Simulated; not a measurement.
Isolated molecules relaxed with PBE0-D4/def2-TZVP; ΔE leaves out vibrations. CCSD(T)/CBS is the MP2 limit (def2-TZVPP, def2-QZVPP) plus CCSD(T) − MP2 in def2-TZVPP, frozen cores. This one scheme is used for every species. Functionals use def2-TZVPP. B3LYP here is the variant with VWN-RPA as its local correlation; programs differ in this. For Ga outer-core shells are correlated without core-valence functions, which leaves a few kJ/mol of doubt a bond. Scalar relativity is left out up to krypton. Each species was taken in one conformer, which may not be the lowest.

Reaction (ligand exchange at a Ga–C bond): `CB[CH2][GaH2]` + `BN` → `B[NH][GaH2]` + `CBC`

| level | ΔE (kJ/mol) |
| --- | --- |
| B3LYP-D4 | -22.1 |
| B2PLYP | -26.0 |

Task: What does CCSD(T)/CBS give? (An estimate is asked.)

Result: The calculation gave: -22.1 kJ/mol. The listed levels differ from it by 0.0, -3.9 kJ/mol.

Largest T1 diagnostic among the species: 0.013.

The D4 term adds +3.3 kJ/mol with B3LYP and +1.9 kJ/mol with PBE0; it sums over pairs of atoms, weighted by their polarisabilities, and B3LYP, whose exchange is more repulsive, gets the larger term. In def2-TZVPP, CCSD(T) changes the Hartree–Fock value by +14.5 kJ/mol (the triples alone add +2.0 kJ/mol) and MP2 changes it by +15.1 kJ/mol.

CCSD(T)/CBS has its own doubt, a few kJ/mol and more with outer-core shells, so smaller differences from it don't rank the levels.

Wall times of runs on species here (6 to 12 atoms): PBE0-D4/def2-TZVPP single point (4 runs), 0.65 to 3 s each on 2 to 4 threads; CCSD(T)/def2-QZVPP single point, 18 s on 2 threads; PBE0-D4/def2-TZVP relaxation (4 runs), 3.3 to 67 s each on 2 to 4 threads; PBE0-D4/def2-TZVP vibrational analysis (3 runs), 9 to 88 s each on 2 threads. The processor was Arm Neoverse V1 (where recorded). Some hosts were shared, so the times are rough. The program was a development build.
